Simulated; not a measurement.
Reaction (ligand exchange at the Si–C bond): `B[SiH](C)S` + H–F → `B[SiH](F)S` + CH₄

Gas-phase electronic energies from the program, PBE0-D4/def2-TZVP geometries. CCSD(T)/CBS is the MP2 limit (def2-TZVPP, def2-QZVPP) plus CCSD(T) − MP2 in def2-TZVPP, frozen cores. This one scheme is used for every species. Functionals use def2-TZVPP. B3LYP here is the variant with VWN-RPA as its local correlation; programs differ in this. HSE06 is defined as in plane-wave codes. One conformer a species, not always the lowest. Close contacts that the SMILES don't draw, and that count in the energies: S···B 2.08 Å in `B[SiH](F)S`.

Is it downhill or uphill in electronic energy at CCSD(T)/CBS, and by how much? (Best estimate.)

The program gave: Downhill: ΔE = -1.50 eV.

What do these levels give: PBE0-D4, B3LYP-D4, HSE06-D4, SCS-MP2/def2-TZVPP, HF/CBS(def2), MP2/CBS(def2)? (An estimate is asked.)

The program gave: PBE0-D4 -1.63, B3LYP-D4 -1.59, HSE06-D4 -1.63, SCS-MP2/def2-TZVPP -1.52, HF/CBS(def2) -1.19, MP2/CBS(def2) -1.56 eV.

Largest T1 diagnostic among the species: 0.013.

From PBE to PBE0 (25 % exact exchange), in def2-TZVPP and without D4, ΔE moves by +0.13 eV. Leaving LDA and LC-ωPBE aside and taking each functional with its dispersion term where it has one, the values, not all of them listed here, spread over 0.30 eV, from B97M-V to BHLYP-D4. LDA lies −0.18 eV from PBE without D4. At CCSD(T), def2-SVP lies −0.09 eV from the extrapolated value and def2-TZVPP −0.02 eV.

Wall times of runs on species here (2 to 11 atoms): CCSD(T)/def2-SVP single point (4 runs), 0.15 to 7.5 s each; B3LYP-D4/def2-TZVPP single point (4 runs), 0.25 to 13 s each; PBE0-D4/def2-TZVP relaxation (4 runs), 0.76 s to 1.8 min each; PBE0-D4/def2-TZVP vibrational analysis (4 runs), 1.2 s to 5.8 min each. They ran on 2 threads of AMD EPYC 7B13 or Arm Neoverse N1 (where recorded). Some hosts were shared with other jobs. The program was a development build.
